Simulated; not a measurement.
One start relaxed at several levels (unnamed code in def2-TZVP; the program runs unrestricted): TiN, multiplicity 4.

```xyz
2

Ti     0.0046     0.0285    -1.1301
N     -0.0046    -0.0285     1.1301
```
Charge 0, spin multiplicity 4.

Bonds are judged by distance (1.2 times the sum of covalent radii, 1.32 for bridging hydrogen, 1.5 where pieces are held stiffly; atoms across a flat four-ring of two O, N, S or halogen bridges, and doubly bridged s-block atoms, are not joined).

The multiplicity alone is fixed; the levels may sit in different spatial states.

```json
[
 {"level": "PBE", "first stationary point": "minimum", "lowering from it (kcal/mol)": "0.0", "final structure": "same bonds", "point group": "C∞v", "N–Ti bonds (Å)": "1.665", "lowest mode (cm⁻¹)": "948", "rough cost (core-s, shared machine)": "70"},
 {"level": "r2SCAN", "first stationary point": "minimum", "lowering from it (kcal/mol)": "0.0", "final structure": "same bonds", "point group": "C∞v", "N–Ti bonds (Å)": "1.658", "lowest mode (cm⁻¹)": "973", "rough cost (core-s, shared machine)": "200"},
 {"level": "B3LYP (VWN5)", "first stationary point": "minimum", "lowering from it (kcal/mol)": "0.0", "final structure": "same bonds", "point group": "C∞v", "N–Ti bonds (Å)": "1.662", "lowest mode (cm⁻¹)": "977", "rough cost (core-s, shared machine)": "100"},
 {"level": "PBE0", "first stationary point": "minimum", "lowering from it (kcal/mol)": "0.0", "final structure": "same bonds", "point group": "C∞v", "N–Ti bonds (Å)": "?", "lowest mode (cm⁻¹)": "?", "rough cost (core-s, shared machine)": "80"}
]
```

Q: Estimate the withheld PBE0 entries.

A: 
- PBE0, N–Ti bonds (Å): 1.647
- PBE0, lowest mode (cm⁻¹): 1004

At the end point <S²> = 3.76.
PBE: At this level the state lies 37.8 kcal/mol above the end found at multiplicity 2.
r2SCAN: At this level the state lies 28.4 kcal/mol above the end found at multiplicity 2.
B3LYP (VWN5): At this level the state lies 30.9 kcal/mol above the end found at multiplicity 2.
PBE0: At this level the state lies 29.8 kcal/mol above the end found at multiplicity 2.
